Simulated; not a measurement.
## Four-centre ligand exchange

Start structure (CH5FZn, closed shell), relaxed at PBE0-D4/def2-TZVP:

```
8
angstrom
Zn -0.9200 0.1152 -0.1737
F -1.8782 0.1077 -1.6479
C 0.1055 0.1269 1.4417
H 0.5279 -0.3291 -2.5702
H 1.2339 -0.4073 -2.3330
H -0.5389 0.3070 2.3036
H 0.8623 0.9124 1.4026
H 0.6076 -0.8327 1.5770
```

The step: CH₃FZn ([CH3][Zn][F]) + H₂ → CH₄Zn ([CH3][ZnH]) + HF; bonds formed: Zn1–H5, F2–H4; bonds broken: Zn1–F2, H4–H5. Program: an electronic-structure code. Basis: def2-TZVPP and def2-QZVPP. Cores are frozen in the correlated methods. The 3s and 3p shells of Cu and Zn are frozen; filled d shells are correlated. Extrapolation: Hartree–Fock as exp(−7.88 √X), correlation as X^−2.97. Energies below are by CCSD(T) at an estimated basis limit (MP2 extrapolated from triple and quadruple zeta, plus CCSD(T) − MP2 in triple zeta).

**Question.** What are the electronic barrier and the energy of the step, from the start structure to the end structure? (Judge from chemistry; the value comes from the calculation.)

**Answer.** The calculation gives: Barrier 26.92 kcal/mol; step energy 14.14 kcal/mol (uphill); reverse barrier, their difference, 12.78 kcal/mol. Barrier and step energy count from the start structure, the reverse barrier from the end structure.

The saddle point: One imaginary mode of 906i cm⁻¹.
| pair | start (Å) | saddle (Å) | end (Å) |
| --- | --- | --- | --- |
| Zn1–H5 | 3.09 | 1.78 | 1.56 |
| F2–H4 | 2.61 | 1.21 | 0.94 |
| Zn1–F2 | 1.76 | 2.03 | 3.15 |
| H4–H5 | 0.75 | 0.99 | 1.60 |

Zero-point energy (harmonic, PBE0-D4): ZPE is 31.00 kcal/mol at the start and 31.45 kcal/mol at the saddle, so the barrier goes from 26.92 to 27.37 kcal/mol.

T1 diagnostic: at most 0.016.

Labels in which every atom is bracketed show which atoms are joined, not bond orders.

For scale, one of the runs: CCSD(T)/def2-TZVPP, 196 basis functions, launched by `dft run in.yaml --threads 4 --pin off --events-out ev --progress --plain --max-ram 9574MiB`. Time: 64 s of wall clock on 4 CPU threads of an Intel Xeon; the host was shared. Peak host memory: 2.3 GiB.
